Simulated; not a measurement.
Species: the ruthenium ion Ru22+. Configuration: [Ne] 3s2 3p5.5 3d4 4p0.5 (fractional occupations, a model configuration). Calculated with a radial shooting solver on a logarithmic mesh with Libxc functionals: Dirac Kohn-Sham, HCTH/407, spin-unpolarised, spherical densities, point nucleus; open shells are shared between the two j in proportion to 2j + 1.

Radial electron density D(r) = 4 pi r^2 rho(r):

r (bohr),D(r) (e/bohr)
0.004343,11.86
0.005566,17.03
0.007075,23.51
0.009067,31.59
0.01153,40.18
0.01465,48.32
0.01878,54.46
0.02387,56.48
0.03059,54.13
0.03889,49.83
0.04943,48.23
0.06335,53.53
0.08053,63.27
0.1032,68.26
0.1312,59.85
0.1668,43.36
0.2137,34.04
0.2717,37.07
0.3482,37.14
0.4426,24.59
0.5672,9.512
0.721,2.702
0.9166,0.8585
1.175,0.2102
1.493,0.02265
1.913,0.0006471

D(r) has 3 maxima, at r = 0.0237, 0.101, 0.311 bohr, and minima at 0.0471, 0.221 bohr, inside which lie 2.05, 11.02 electrons.

The run behind this needed 0.13 s of wall time on one thread of Arm Neoverse N1. The host was shared, so the time is rough.
